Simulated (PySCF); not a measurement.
Computed with PBE-D3(BJ)/def2-TZVP // B3LYP-D3(BJ)/def2-SVP in PySCF. Gas-phase values, no solvent. One relaxed conformer stands for a flexible species; it need not be the lowest. Excitations are Tamm–Dancoff values on a coarser integration grid. The basis has no diffuse functions, so Rydberg states are missing or too high.

Reference species: [B(Cl)3(CH3CN)] (neutral, multiplicity 1).

```
Quantity               Result
-------------------  --------
LUMO                 -2.53 eV
S1 excitation (TDA)   3.83 eV
HOMO–LUMO gap         3.80 eV
```

Changed species: [B(Cl)3(CH3OH)] (adduct with CH3OH; the reference has adduct with CH3CN).

### Question
What does the change do to the LUMO, S1 excitation (TDA) and HOMO–LUMO gap?

### Answer
the LUMO rises by 1.43 eV, to -1.10 eV; the S1 excitation (TDA) rises by 1.83 eV, to 5.66 eV; the HOMO–LUMO gap goes up by 1.85 eV, to 5.65 eV.
